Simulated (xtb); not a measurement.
xtb input (GFN1-xTB):

```bash
xtb mol.xyz --gfn 1 --sp --chrg -1 --uhf 0
```
mol.xyz:
```
7

C      1.93247872    -0.08126440     0.33074858
C      0.69176641    -0.29335810     0.02596781
C     -0.61454548    -0.46758402    -0.12127848
O     -1.56059938     0.62372403    -0.10743010
H      2.60144646     0.10003207    -0.52662456
H     -1.13045468    -1.41076118    -0.23471314
H     -1.04439465     1.37417593     0.20815091
```

Output:

```
           -------------------------------------------------
          |                Calculation Setup                |
           -------------------------------------------------

           -------------------------------------------------
          |                 G F N 1 - x T B                 |
           -------------------------------------------------

        Reference                      10.1021/acs.jctc.7b00118
      * Hamiltonian:
        H0-scaling (s, p, d)           1.850000    2.250000    2.000000
        zeta-weighting                 0.000000
      * Dispersion:
        s8                             2.400000
        a1                             0.630000
        a2                             5.000000
        s9                             0.000000
      * Repulsion:
        kExp                           1.500000
        rExp                           1.000000
      * Coulomb:
        alpha                          2.000000
        third order                    atomic
        anisotropic                    false
      * Halogen bond correction:
        rad-scale                      1.300000
        damping                        0.440000

          ...................................................
          :                      SETUP                      :
          :.................................................:
          :  # basis functions                  22          :
          :  # atomic orbitals                  22          :
          :  # shells                           14          :
          :  # electrons                        22          :
          :  # halogen bonds                     0          :
          :  max. iterations                   250          :
          :  Hamiltonian                  GFN1-xTB          :
          :  restarted?                      false          :
          :  GBSA solvation                  false          :
          :  PC potential                    false          :
          :  electronic temp.          300.0000000     K    :
          :  accuracy                    1.0000000          :
          :  -> integral cutoff          0.2500000E+02      :
          :  -> integral neglect         0.1000000E-07      :
          :  -> SCF convergence          0.1000000E-05 Eh   :
          :  -> wf. convergence          0.2000000E-04 e    :
          :  Broyden damping             0.4000000          :
          :  net charge                         -1          :
          :  unpaired electrons                  0          :
          ...................................................

 iter      E             dE          RMSdq      gap      omega  full diag
   1    -12.8537622 -0.128538E+02  0.969E+00    3.41       0.0  T
   2    -12.8908731 -0.371110E-01  0.580E+00    3.67       1.0  T
   3    -12.8875030  0.337011E-02  0.166E+00    3.40       1.0  T
   4    -12.8941200 -0.661699E-02  0.135E-01    3.56       1.0  T
   5    -12.8941946 -0.746107E-04  0.437E-02    3.55       1.0  T
   6    -12.8941979 -0.322796E-05  0.364E-03    3.55      10.4  T
   7    -12.8941979 -0.317072E-07  0.104E-03    3.55      36.4  T
   8    -12.8941979 -0.185692E-08  0.187E-04    3.55     201.6  T
   9    -12.8941979 -0.168280E-09  0.699E-05    3.55     540.4  T

   *** convergence criteria satisfied after 9 iterations ***

         #    Occupation            Energy/Eh            Energy/eV
      -------------------------------------------------------------
         1        2.0000           -0.5518317             -15.0161
       ...           ...                  ...                  ...
         5        2.0000           -0.3338433              -9.0843
         6        2.0000           -0.3148101              -8.5664
         7        2.0000           -0.2930779              -7.9751
         8        2.0000           -0.2562684              -6.9734
         9        2.0000           -0.1905746              -5.1858
        10        2.0000           -0.1740011              -4.7348
        11        2.0000           -0.1036352              -2.8201 (HOMO)
        12                          0.0268504               0.7306 (LUMO)
        13                          0.0616997               1.6789
        14                          0.1008482               2.7442
        15                          0.1234900               3.3603
        16                          0.1608587               4.3772
       ...                                ...                  ...
        22                          1.2461283              33.9089
      -------------------------------------------------------------
                  HL-Gap            0.1304856 Eh            3.5507 eV
             Fermi-level           -0.0383924 Eh           -1.0447 eV

 SCC (total)                   0 d,  0 h,  0 min,  0.009 sec
 SCC setup                      ...        0 min,  0.000 sec (  3.781%)
 Dispersion                     ...        0 min,  0.000 sec (  1.343%)
 classical contributions        ...        0 min,  0.000 sec (  0.540%)
 integral evaluation            ...        0 min,  0.002 sec ( 22.654%)
 iterations                     ...        0 min,  0.004 sec ( 40.676%)
 molecular gradient             ...        0 min,  0.002 sec ( 26.292%)
 printout                       ...        0 min,  0.000 sec (  4.325%)

         :::::::::::::::::::::::::::::::::::::::::::::::::::::
         ::                     SUMMARY                     ::
         :::::::::::::::::::::::::::::::::::::::::::::::::::::
         :: total energy             -12.731326022559 Eh    ::
         :: gradient norm              0.038077709341 Eh/a0 ::
         :: HOMO-LUMO gap              3.550694392940 eV    ::
         ::.................................................::
         :: SCC energy               -12.894197896938 Eh    ::
         :: -> electrostatic           0.174211615874 Eh    ::
         :: repulsion energy           0.164474554900 Eh    ::
         :: dispersion energy         -0.001602680521 Eh    ::
         :: halogen bond corr.         0.000000000000 Eh    ::
         :: add. restraining           0.000000000000 Eh    ::
         :: total charge              -1.000000000000 e     ::
         :::::::::::::::::::::::::::::::::::::::::::::::::::::

           -------------------------------------------------
          |                Property Printout                |
           -------------------------------------------------

    * Orbital Energies and Occupations

         #    Occupation            Energy/Eh            Energy/eV
      -------------------------------------------------------------
         1        2.0000           -0.5518317             -15.0161
         2        2.0000           -0.4173798             -11.3575
         3        2.0000           -0.3819962             -10.3946
         4        2.0000           -0.3507780              -9.5452
         5        2.0000           -0.3338433              -9.0843
         6        2.0000           -0.3148101              -8.5664
         7        2.0000           -0.2930779              -7.9751
         8        2.0000           -0.2562684              -6.9734
         9        2.0000           -0.1905746              -5.1858
        10        2.0000           -0.1740011              -4.7348
        11        2.0000           -0.1036352              -2.8201 (HOMO)
        12                          0.0268504               0.7306 (LUMO)
        13                          0.0616997               1.6789
        14                          0.1008482               2.7442
        15                          0.1234900               3.3603
        16                          0.1608587               4.3772
        17                          0.3250747               8.8457
Note: The following floating-point exceptions are signalling: IEEE_DENORMAL
normal termination of xtb
        18                          0.5193654              14.1327
        19                          0.5699735              15.5098
        20                          0.5855992              15.9350
        21                          0.6690632              18.2061
        22                          1.2461283              33.9089
      -------------------------------------------------------------
                  HL-Gap            0.1304856 Eh            3.5507 eV
             Fermi-level           -0.0383924 Eh           -1.0447 eV

  Mulliken/CM5 charges         n(s)   n(p)   n(d)
     1C    -0.50695 -0.55353   1.275  3.232  0.000
     2C    -0.09969 -0.10788   1.115  2.984  0.000
     3C     0.01221 -0.02252   0.960  3.027  0.000
     4O    -0.61366 -0.81188   1.718  4.896  0.000
     5H    -0.03543  0.01586   1.035  0.000  0.000
     6H    -0.05037  0.01246   1.050  0.000  0.000
     7H     0.29389  0.46749   0.706  0.000  0.000

Wiberg/Mayer (AO) data.
largest (>0.10) Wiberg bond orders for each atom

 ---------------------------------------------------------------------------
     #   Z sym  total        # sym  WBO       # sym  WBO       # sym  WBO
 ---------------------------------------------------------------------------
     1   6 C    3.444 --     2 C    2.215     5 H    0.973     3 C    0.179
     2   6 C    3.974 --     1 C    2.215     3 C    1.680
     3   6 C    3.755 --     2 C    1.680     6 H    0.967     4 O    0.881
                             1 C    0.179
     4   8 O    1.889 --     7 H    0.907     3 C    0.881
     5   1 H    1.034 --     1 C    0.973
     6   1 H    1.016 --     3 C    0.967
     7   1 H    0.942 --     4 O    0.907
 ---------------------------------------------------------------------------

Topologies differ in total number of bonds
Writing topology from bond orders to xtbtopo.mol

 dipole moment from electron density (au)
     X       Y       Z
  -0.9451   0.4792  -0.4164  total (Debye):    2.894

           -------------------------------------------------
          | TOTAL ENERGY              -12.731326022559 Eh   |
          | GRADIENT NORM               0.038077709341 Eh/α |
          | HOMO-LUMO GAP               3.550694392940 eV   |
           -------------------------------------------------

------------------------------------------------------------------------
------------------------------------------------------------------------
 total:
 SCF:
```
